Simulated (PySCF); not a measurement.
**Field gradients at the hydrogen positions**

Species: C6H11NOS.
Atom-mapped SMILES: `[CH3:1]/[N:2]=[CH:3]\[C@@H:4]1[CH2:5][CH2:6][S@:7](=[O:8])[CH2:9]1` (hydrogens: H10, H11, H12 on C1; H13 on C3; H14 on C4; H15, H16 on C5; H17, H18 on C6; H19, H20 on C9)

Cartesian coordinates in Å at the GFN2-xTB level; atoms count from 1:
```xyz
20
C6H11NOS angstrom
C      2.991    0.202   -0.428
N      2.381   -0.871    0.307
C      1.151   -0.926    0.535
C      0.062    0.033    0.121
C     -1.025    0.180    1.186
C     -2.140    0.965    0.525
S     -2.379    0.213   -1.160
O     -3.276   -0.928   -0.988
C     -0.650   -0.498   -1.118
H      3.032    1.107    0.183
H      4.011   -0.101   -0.659
H      2.468    0.437   -1.359
H      0.812   -1.795    1.092
H      0.491    1.017   -0.091
H     -0.649    0.683    2.079
H     -1.396   -0.806    1.474
H     -3.088    0.907    1.054
H     -1.865    2.006    0.364
H     -0.145   -0.236   -2.046
H     -0.789   -1.578   -1.075
```

Level: PBE0/pcSseg-1 (PySCF, non-relativistic); Q(2H) = 0.00286 b; rigid geometry, the same for H and D, with no vibrational averaging.

Task: Rank these positions by the coupling χzz of a deuteron there, largest first.
A. H16 (methylene hydrogen)
B. H13 (hydrogen on a C=N carbon)
C. H15 (methylene hydrogen)

Result: B (210 kHz), C (205 kHz), A (200 kHz).

Task: Tabulate Vzz, the asymmetry η and χzz = 234.96 MHz × Q × Vzz for every hydrogen position.

Result: 
```json
{"atom": "H10", "bonded to": "C1", "bond length (Å)": "1.093", "Vzz (au)": "0.3029", "η": "0.05", "χzz (kHz)": "204"}
{"atom": "H11", "bonded to": "C1", "bond length (Å)": "1.089", "Vzz (au)": "0.3065", "η": "0.04", "χzz (kHz)": "206"}
{"atom": "H12", "bonded to": "C1", "bond length (Å)": "1.093", "Vzz (au)": "0.3007", "η": "0.05", "χzz (kHz)": "202"}
{"atom": "H13", "bonded to": "C3", "bond length (Å)": "1.086", "Vzz (au)": "0.3122", "η": "0.05", "χzz (kHz)": "210"}
{"atom": "H14", "bonded to": "C4", "bond length (Å)": "1.095", "Vzz (au)": "0.2936", "η": "0.02", "χzz (kHz)": "197"}
{"atom": "H15", "bonded to": "C5", "bond length (Å)": "1.092", "Vzz (au)": "0.3052", "η": "0.01", "χzz (kHz)": "205"}
{"atom": "H16", "bonded to": "C5", "bond length (Å)": "1.092", "Vzz (au)": "0.2974", "η": "0.02", "χzz (kHz)": "200"}
{"atom": "H17", "bonded to": "C6", "bond length (Å)": "1.087", "Vzz (au)": "0.3113", "η": "0.02", "χzz (kHz)": "209"}
{"atom": "H18", "bonded to": "C6", "bond length (Å)": "1.089", "Vzz (au)": "0.3073", "η": "0.02", "χzz (kHz)": "206"}
{"atom": "H19", "bonded to": "C9", "bond length (Å)": "1.088", "Vzz (au)": "0.3112", "η": "0.02", "χzz (kHz)": "209"}
{"atom": "H20", "bonded to": "C9", "bond length (Å)": "1.090", "Vzz (au)": "0.3013", "η": "0.03", "χzz (kHz)": "202"}
```

Task: How does χzz go with the bond length over the 11 C–H bonds?

Result: A straight-line fit has a slope of -12.5 kHz for each 0.01 Å, with a correlation coefficient of -0.91, over lengths from 1.086 to 1.095 Å. The longer bonds have the smaller couplings here.

Task: A static deuteron (I = 1) shows a doublet split by (3/2)χ, (3/4)χ(1 + η) and (3/4)χ(1 − η) with the field along z, y and x of the gradient. What are these for H12?

Result: With |χ| = 202.1 kHz and η = 0.055: 303, 160 and 143 kHz, to first order and without motion.

Isolated species at its GFN2-xTB geometry (one conformer only). GFN2-xTB frequencies show an imaginary mode (66i cm⁻¹), so this geometry is no minimum at that level. GFN2-xTB bond lengths can be off by several hundredths of an ångström, more for odd bonds, and the gradients follow them. The small basis limits the accuracy of the gradients.

Timing: the PBE0/pcSseg-1 NMR shielding run behind this (20 atoms in its input) took 65 s (wall time) on one thread of Arm Neoverse V1, with a peak memory of 1 GiB. The host was shared, so the time is rough.
